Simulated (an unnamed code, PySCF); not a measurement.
Energy difference 2 R1 → P1 + P2, each structure at its B3LYP-D3(BJ)/def2-TZVP stationary point, reached from a drawn start (curvature not checked).
P1, Br3Ti (SMILES [Br][Ti]([Br])[Br]) (charge 0, multiplicity 2):
```json
[
 {"atom": "Ti", "x (Å)": "0.0004", "y (Å)": "-0.0003", "z (Å)": "-0.0005"},
 {"atom": "Br", "x (Å)": "2.3543", "y (Å)": "-0.0093", "z (Å)": "-0.0090"},
 {"atom": "Br", "x (Å)": "-1.1684", "y (Å)": "2.0428", "z (Å)": "-0.0017"},
 {"atom": "Br", "x (Å)": "-1.1862", "y (Å)": "-2.0332", "z (Å)": "0.0111"}
]
```
R1, Br2Ti (SMILES [Br][Ti][Br]) (charge 0, multiplicity 3, Z-matrix in Å and degrees):
```
Ti
Br 1 2.4031
Br 1 2.4031 2 179.98
```
P2, BrTi (SMILES [Ti][Br]) (charge 0, multiplicity 4):
| atom | x (Å) | y (Å) | z (Å) |
|---|---|---|---|
| Ti | -0.0095 | -0.0191 | -1.2118 |
| Br | 0.0095 | 0.0191 | 1.2118 |

P less R. No zero-point or thermal terms; open shells are unrestricted; no spin–orbit coupling. The spin states of the d-block species are the ones drawn and need not be the lowest.

Cores are frozen in the correlated methods. In cc and def2 sets filled d and f shells under p-block atoms count as core. CBS(a, b) extrapolates the correlation energy as X⁻³ and adds the Hartree–Fock energy of set b.

Run with the unnamed code (Gaussian orbitals); PySCF for the D3/D4 terms. No computed number here is a measurement.

PBE/def2-TZVPP gives 5.83 kcal/mol for the reaction energy.

Question: Where do these levels fall relative to PBE: PBE-D3(BJ)/def2-TZVPP, r2SCAN/def2-TZVPP, PBE0/def2-TZVPP, wB97X-V/def2-TZVPP, B2PLYP/def2-TZVPP, MP2/CBS(def2-TZVPP, def2-QZVPP), MP2/CBS(def2-TZVPP, def2-QZVPP) + ΔCCSD(T)/def2-TZVPP.

Answer: Each level less PBE: PBE-D3(BJ)/def2-TZVPP -1.11; r2SCAN/def2-TZVPP 2.33; PBE0/def2-TZVPP 8.25; wB97X-V/def2-TZVPP 13.79; B2PLYP/def2-TZVPP 10.10; MP2/CBS(def2-TZVPP, def2-QZVPP) 13.04; MP2/CBS(def2-TZVPP, def2-QZVPP) + ΔCCSD(T)/def2-TZVPP 14.07 kcal/mol. 6 of 7 lie above PBE; the widest gap is to MP2/CBS(def2-TZVPP, def2-QZVPP) + ΔCCSD(T)/def2-TZVPP.

The unnamed code is a quantum-chemistry and plane-wave program.
